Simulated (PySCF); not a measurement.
# Computed properties of In(F)2(OH)(OH2) (F₂H₃InO₂), SMILES O.[In]([OH])([F])[F] (of its parts, which are bonded in the computed structure), neutral, multiplicity 1

In(F)2(OH)(OH2) (F2H3InO2), SMILES O.[OH][In]([F])[F] (of its parts, which are bonded in the computed structure), neutral, multiplicity 1. Geometry: B3LYP-D3(BJ)/def2-SVP. The def2 effective core potentials stand for the cores of In; spin–orbit coupling is left out. The values are those of a single conformer. All values are computed for the isolated molecule unless a solvent is named; none is compared with measurement here.

**Structure.** All 18 harmonic modes at B3LYP-D3(BJ)/def2-SVP (PySCF) are real, so it is a minimum.

**Vibrations.** The strongest infrared lines (harmonic, unscaled, degenerate partners summed) lie at 546 cm⁻¹ (189 km/mol, H 83 %, O 14 %), 758 cm⁻¹ (157 km/mol, H 88 %, O 8 %), 3584 cm⁻¹ (137 km/mol, H 95 %). The softest mode is at 68 cm⁻¹ and the zero-point energy is 26.0 kcal/mol.

**Electronic structure.** M06-2X/def2-TZVP (PySCF) places the frontier levels at -10.87 and -1.39 eV, a gap of 9.48 eV, and gives a dipole moment of 3.30 D and a mean polarisability of 38.4 bohr³. PBE/def2-TZVP (PySCF) at the same geometry gives -7.29 and -3.13 eV, so its gap is 5.32 eV narrower. An orbital gap is neither the optical nor the fundamental gap.

**Excitations.** TDA-CAM-B3LYP/def2-SVPD (PySCF) has S1 at 5.41 eV (229 nm, f = 0.025, weak); the most intense of the 10 singlets computed lies at 6.51 eV (f = 0.15). T1 (TDA) is at 4.89 eV, 0.52 eV under S1. TDA-PBE/def2-SVPD (PySCF) puts S1 at 4.34 eV. No vertical singlet excitation falls in the visible range (under 3.1 eV).
